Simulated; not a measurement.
Candidate structures and what became of them. C3H9O3Si, drawn as CO[Si](C)([O])OC. Multiplicity 2 throughout.

Each start was first relaxed at a cheaper level, as named. Atoms are numbered as in the pre-relaxed start A:

```xyz
16

C      0.5311     1.8700    -1.8349
O      0.6809     1.2509    -0.5986
Si     0.2259    -0.2804    -0.2903
C     -1.7137     0.0714     0.2530
O      0.0773    -1.3933    -1.3298
O      0.8746    -0.4482     1.1924
C      0.9348    -1.6560     1.8794
H      1.3190     2.6194    -1.9325
H      0.6060     1.1521    -2.6525
H     -0.4399     2.3717    -1.8914
H     -2.0785    -0.8637     0.6433
H     -2.2186     0.3637    -0.6522
H     -1.6662     0.8553     0.9907
H      1.8146    -1.6310     2.5255
H      0.0444    -1.7803     2.5032
H      1.0084    -2.5017     1.1948
```
Charge 0, spin multiplicity 2.

The numbers are results of PBE0/def2-SVP, unrestricted, not measurements.

ΔE is the electronic energy of the final structure above the lowest one found. Bonds are judged by distance (1.2 times the sum of covalent radii, 1.32 for bridging hydrogen, 1.5 where pieces are held stiffly; atoms across a flat four-ring of two O, N, S or halogen bridges, and doubly bridged s-block atoms, are not joined). A few starts can't show that the lowest structure is among them.

```csv
,start,first stationary point,final structure,"point group; torsions C1-O2-Si3-C4, C4-Si3-O6-C7 (°)",ΔE (kcal/mol)
A,reference geometry (rough xTB geometry); pre-relaxed with GFN2-xTB,minimum,same bonds,"Cs; -62, 62",___
B,flat 2D drawing taken as the geometry; pre-relaxed with GFN2-xTB,minimum,[CH2]O[Si@](C)(O)OC,C1,0.0
C,"torsions set: C1-O2-Si3-C4 = 60 deg, C4-Si3-O6-C7 = 0 deg; pre-relaxed with GFN2-xTB",minimum,same bonds,"C1; -178, 51",___
```

### Question
Estimate the withheld entries.

### Answer

- A, ΔE (kcal/mol): 22.9
- C, ΔE (kcal/mol): 21.4
